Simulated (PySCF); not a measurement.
Match the calculated data to a structure.

All candidates are C4H12OSi2.

* 1H NMR: chemical shifts (computed TMS as zero) by class: 10.18 (1 H), 4.54 (2 H), 4.00 (3 H), 2.72 (2 H), 0.70 (2 H), -0.49 (2 H) ppm [GIAO PBE0/pcSseg-1]
* UV, strongest line: among the 8 lowest singlet transitions: S8 at 7.17 eV (173 nm, f = 0.017) [TDDFT B3LYP/def2-SVPD]
* NMR, other nuclei: isotropic shieldings of nuclei other than C and H, by class: -343 (1 O), 393 (1 Si), 425 (1 Si) ppm [GIAO PBE0/pcSseg-1]
* UV, first state: lowest singlet excitation: 4.31 eV (288 nm, f = 0.000) [TDDFT B3LYP/def2-SVPD]
* 13C NMR: chemical shifts (computed TMS as zero) by class: 213.0 (1 C), 42.9 (1 C), 6.8 (1 C), -13.0 (1 C) ppm [GIAO PBE0/pcSseg-1]
* Rotational structure: rotational constants A, B, C: 3.022, 0.944, 0.831 GHz [GFN2-xTB]
* Polarisability: 105.2 au [B3LYP/def2-SVPD]

The electronic properties come from PySCF, for the isolated species, density fitting. Levels stand in brackets. The structure is a single GFN2-xTB conformer in the gas phase; no vibrational or solvent corrections. Each NMR value is the plain mean over a class of atoms that symmetry, rotation or inversion makes alike.

Question: Which candidate is it?
A. `CCO/C([SiH3])=C/[SiH3]`
B. `C=CC[SiH2]CO[SiH3]`
C. `[SiH3]COC1C[SiH2]C1`
D. `[SiH3]C[SiH2]C1COC1`
E. `O=CCC[SiH2]C[SiH3]`

Answer: E. It is `O=CCC[SiH2]C[SiH3]`. Numbering: `[O:1]=[CH:2][CH2:3][CH2:4][SiH2:5][CH2:6][SiH3:7]`. Its formula, C4H12OSi2, gives 1 degree of unsaturation: 0 rings and 1 π bond in the structure found. 4 carbons fall into 4 classes; from least to most shielded: aldehyde carbon [C2] (213.0 ppm), sp3 carbon next to a carbonyl [C3] (42.9 ppm), sp3 carbon bound to silicon [C4] (6.8 ppm), sp3 carbon bound to silicon [C6] (-13.0 ppm). Hydrogen classes from least to most shielded: 1 H on an aldehyde carbon, C2 (10.18 ppm), 2 H on an SiH2 silicon, Si5 (4.54 ppm, a mean of values up to 0.5 ppm apart in this geometry), 3 H on an SiH3 silicon, Si7 (4.00 ppm), 2 H on an sp3 carbon next to a carbonyl, C3 (2.72 ppm, a mean of values up to 0.7 ppm apart in this geometry), 2 H on an sp3 carbon bound to silicon, C4 (0.70 ppm), 2 H on an sp3 carbon bound to silicon, C6 (-0.49 ppm). The other shieldings belong to: -343 ppm, aldehyde oxygen [O1]; 393 ppm, SiH2 silicon [Si5]; 425 ppm, SiH3 silicon [Si7]. S1 is mainly HOMO→LUMO (weight 0.93); the largest Löwdin shares of the orbital it empties are 0.44 on the aldehyde oxygen, 0.12 on the aldehyde carbon, 0.09 on the SiH2 silicon and 0.08 on the sp3 carbon next to a carbonyl, of the orbital it fills 0.42 on the aldehyde carbon, 0.34 on the aldehyde oxygen, 0.09 on the sp3 carbon next to a carbonyl and 0.06 on the formyl hydrogen. The optimised geometry has point group C1 and is an asymmetric top.

The others, at the same levels:
- `[SiH3]C[SiH2]C1COC1` fails: it has 3 carbon classes against 4; its computed 13C shifts are 75.8 (2 C), 18.1 (1 C), -14.8 (1 C) ppm, 1H shifts are 5.16 (2 H), 4.67 (2 H), 4.43 (2 H), 3.89 (3 H), 2.66 (1 H), -0.20 (2 H) ppm and rotational constant A is 3.491 GHz (against 3.022 GHz).
- `[SiH3]COC1C[SiH2]C1` fails: it has 3 carbon classes against 4; its computed 13C shifts are 80.1 (1 C), 56.4 (1 C), 20.1 (2 C) ppm, 1H shifts are 4.54 (1 H), 4.37 (1 H), 3.96 (1 H), 3.90 (3 H), 3.33 (2 H), 1.86 (2 H), 1.66 (2 H) ppm and rotational constant A is 6.024 GHz (against 3.022 GHz).
- `C=CC[SiH2]CO[SiH3]` fails: its computed 13C shifts are 143.0 (1 C), 121.1 (1 C), 53.1 (1 C), 19.4 (1 C) ppm, 1H shifts are 6.13 (1 H), 5.44 (1 H), 5.32 (1 H), 4.88 (3 H), 4.09 (2 H), 3.74 (2 H), 2.02 (2 H) ppm and rotational constant A is 2.398 GHz (against 3.022 GHz).
- `CCO/C([SiH3])=C/[SiH3]` fails: its computed 13C shifts are 179.6 (1 C), 96.1 (1 C), 64.4 (1 C), 17.1 (1 C) ppm, 1H shifts are 4.96 (1 H), 4.23 (3 H), 4.22 (3 H), 3.73 (2 H), 1.44 (3 H) ppm and rotational constant A is 2.458 GHz (against 3.022 GHz).

Each candidate is one conformer, not necessarily the lowest. Dipoles, sizes and rotational constants follow the conformer. The torsions of the flexible species, by atom-mapped SMILES:
- `[O:1]=[CH:2][CH2:3][CH2:4][SiH2:5][CH2:6][SiH3:7]`: O1–C2–C3–C4 21°, C2–C3–C4–Si5 -46°, C3–C4–Si5–C6 -41°, C4–Si5–C6–Si7 175°
- `[SiH3:1][CH2:2][SiH2:3][CH:4]1[CH2:5][O:6][CH2:7]1`: Si1–C2–Si3–C4 -57°, C2–Si3–C4–C5 -166°
- `[SiH3:1][CH2:2][O:3][CH:4]1[CH2:5][SiH2:6][CH2:7]1`: Si1–C2–O3–C4 176°, C2–O3–C4–C5 -175°
- `[CH2:1]=[CH:2][CH2:3][SiH2:4][CH2:5][O:6][SiH3:7]`: C1–C2–C3–Si4 -100°, C2–C3–Si4–C5 61°, C3–Si4–C5–O6 61°, Si4–C5–O6–Si7 179°
- `[CH3:1][CH2:2][O:3]/[C:4]([SiH3:5])=[CH:6]/[SiH3:7]`: C1–C2–O3–C4 180°, C2–O3–C4–Si5 180°

Run times: 9 timed runs behind this (inputs of 19 atoms) took 30 s to 1.9 min of wall time each (median 64 s), on one thread of various Arm Neoverse processors. Among them: PBE0/pcSseg-1 NMR shielding (5 runs), 30 to 65 s each; TDDFT PBE0/def2-SVPD (2 runs), 60 s to 1.9 min each; TDDFT B3LYP/def2-SVPD, 1.7 min. Each time covers all that its run computed. The hosts were shared, so the times are rough.
